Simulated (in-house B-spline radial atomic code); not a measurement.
PBE0 excitations of Ra⁸⁺

Method: PBE0. Computed with an all-electron radial atomic-structure program (B-spline basis): linear response of the closed shell [Xe] 4f14 5d10 6s2 with the functional's adiabatic kernel; scalar-relativistic (spin-free one-electron X2C), finite nucleus, no spin-orbit coupling, no double excitations, S, P, D and F terms only; shells from n = 4 respond. Only terms of natural parity with L up to 3 were computed.

Spin-orbit coupling is strong here, so these LS terms don't match observed levels.

Command:
```bash
python run_td.py task.json out
```
Settings (radii: box in bohr, nucleus in fm):
```
Z                        88
electrons                80
configuration            [Xe] 4f14 5d10 6s2
hamiltonian              x2c
method                   pbe0
box_radius               11.59
rms_radius               5.7211
intervals                68
```

Cost of the run: 6.3 s on 1 thread of Arm Neoverse N1, on a shared host.

The lowest states, in the order of their Tamm-Dancoff energies; the method's threshold (minus the highest occupied level) is 122.06 eV. Labels give the largest channel, * marks a mixed state, and oscillator strengths are full-response dipole values. Semilocal kernels can invert the small singlet-triplet splittings of Rydberg terms. Energies in eV:

| state | full response | Tamm-Dancoff | oscillator strength |
| --- | --- | --- | --- |
| 6s → 6p 3P | 21.323 | 21.420 | - |
| 6s → 6p 1P | ? | ? | ? |
| 6s → 5f 3F | 38.13 | 38.19 | - |
| 6s → 5f 1F | 39.63 | 39.65 | - |
| 6s → 6d 3D | 49.14 | 49.16 | - |
| 6s → 6d 1D | 50.37 | 50.40 | - |
| 6s → 7s 3S | ? | ? | - |
| 6s → 7s 1S | 58.66 | 58.70 | - |
| 5d → 6p 3P | 65.10 | 65.13 | - |
| 5d → 6p 3F | 65.51 | 65.54 | - |

Q: Where does 6s → 7s 3S lie?

A: At 57.64 eV in full response, 57.64 eV in Tamm-Dancoff.

Q: Where does 6s → 6p 1P lie?

A: At 25.554 eV in full response, 26.097 eV in Tamm-Dancoff, oscillator strength 1.79.

Q: How large is the singlet-triplet splitting of 6s → 6p (P terms) in Tamm-Dancoff?

A: 4.68 eV, from the unrounded values.

Q: What polarisabilities and dispersion coefficient does the method give?

A: Dipole 3.263 bohr³, quadrupole 4.251 bohr⁵, C6 12.75 hartree·bohr⁶ for two such species.
